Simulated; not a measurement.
## A geometry optimisation of C2H4BFZn with PBE0-D3(BJ)/def2-SVP

The starting geometry of this gas-phase singlet was optimised with GFN2-xTB.

```xyz
9

C     1.6384    1.1469    2.0323
C     0.9811    0.8351    0.9153
B     1.6365    0.6487   -0.4904
F     0.8845    0.0386   -1.4498
Zn    1.1058    2.6509   -1.1781
H     2.7096    1.2770    2.0322
H     1.1495    1.2678    2.9866
H    -0.0921    0.6763    0.9975
H     2.8033    0.6015   -0.6622
```

**Question.** Predict what it relaxes into with PBE0-D3(BJ)/def2-SVP.

**Answer.** It loosens into C2H4BF + Zn, which stay close as a complex. Contacts that open: B3–Zn5 (2.18 → 2.93 Å).

The energy falls by 0.32 eV over 13 steps:

```
step  E − E(last) (eV)
   1             0.317
   2             0.162
   4             0.018
   5             0.008
   6             0.004
   8             0.000
   9             0.000
  10             0.000
  12             0.000
  13             0.000
```

Final geometry (Å):

```yaml
atoms:
  - { symbol: C, position_ang: [1.6401, 1.1176, 2.0076] }
  - { symbol: C, position_ang: [0.9176, 0.7564, 0.9350] }
  - { symbol: B, position_ang: [1.6143, 0.4461, -0.4147] }
  - { symbol: F, position_ang: [0.9454, -0.1601, -1.3934] }
  - { symbol: Zn, position_ang: [1.1430, 3.1806, -1.3438] }
  - { symbol: H, position_ang: [2.7256, 1.2526, 1.9350] }
  - { symbol: H, position_ang: [1.1943, 1.2947, 2.9923] }
  - { symbol: H, position_ang: [-0.1663, 0.6256, 1.0455] }
  - { symbol: H, position_ang: [2.8028, 0.6295, -0.5800] }
```

The end wasn't checked by frequencies. Run with an electronic-structure code, 35 s on 2 threads of Intel(R) Xeon(R) Processor @ 2.70GHz (shared host).
